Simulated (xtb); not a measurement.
Intended: C₃H₆NO, doublet, geometry from GFN2-xTB, atoms displaced at random by about 0.06 Å a coordinate, xtb with GFN2-xTB.

xtb was given this input:
```
$ xtb mol.xyz --gfn 2 --chrg 0 --uhf 1 --opt --iterations 3 --json

# file mol.xyz
11

C      1.95121325     0.04150773     0.14635377
N      0.77182926    -0.05469719     0.65472910
C     -0.47192009    -0.06612748    -0.19095184
C     -1.79263609    -0.24016472     0.67121974
O     -0.44365106     0.14987618    -1.30965227
H      2.04342767     1.06759259    -0.28034519
H      2.47589368     0.02256526     1.10958961
H      2.23405143    -0.65833055    -0.50862302
H     -2.28693981    -1.18811238     0.13502192
H     -2.38330504     0.62832731     0.49370568
H     -1.57323982    -0.44415487     1.65236938
```

What the program printed (banner, timings and long lists left out):

```
          :  Broyden damping             0.4000000          :
          :  net charge                          0          :
          :  unpaired electrons                  1          :
          ...................................................

 iter      E             dE          RMSdq      gap      omega  full diag
   1    -16.5518074 -0.165518E+02  0.421E+00    4.29       0.0  T
   2    -16.5679841 -0.161766E-01  0.223E+00    4.49       1.0  T
   3    -16.5683420 -0.357989E-03  0.170E+00    4.23       1.0  T

   *** convergence criteria cannot be satisfied within 3 iterations ***

         #    Occupation            Energy/Eh            Energy/eV
      -------------------------------------------------------------
         1        2.0000           -0.7372848             -20.0625
       ...           ...                  ...                  ...
         9        2.0000           -0.5205861             -14.1659
        10        2.0000           -0.5077743             -13.8172
        11        2.0000           -0.4854463             -13.2097
        12        2.0000           -0.4784638             -13.0197
        13        2.0000           -0.4192182             -11.4075
ERROR STOP

Error termination. Backtrace:
        14        1.9157           -0.3723104             -10.1311
        15        1.0843           -0.3677780             -10.0077 (HOMO)
        16                         -0.2122573              -5.7758 (LUMO)
        17                         -0.0019194              -0.0522
        18                          0.0356669               0.9705
        19                          0.1156108               3.1459
        20                          0.1248246               3.3966
       ...                                ...                  ...
        26                          0.8662774              23.5726
      -------------------------------------------------------------
                  HL-Gap            0.1555207 Eh            4.2319 eV
             Fermi-level           -0.3300309 Eh           -8.9806 eV

########################################################################
[ERROR] Program stopped due to fatal error
-3- Single point calculation terminated
-2- xtb_calculator_singlepoint: Electronic structure method terminated
-1- scf: Self consistent charge iterator did not converge
########################################################################

abnormal termination of xtb
```

Q: What went wrong, and how is it mended?

A: --iterations 3 is too few SCF cycles. The run doesn't converge: `-1- scf: Self consistent charge iterator did not converge`. Mend: leave the default.
```diff
-$ xtb mol.xyz --gfn 2 --chrg 0 --uhf 1 --opt --iterations 3 --json
+$ xtb mol.xyz --gfn 2 --chrg 0 --uhf 1 --opt --json
```
The mended run converges to -16.39683 Eh.
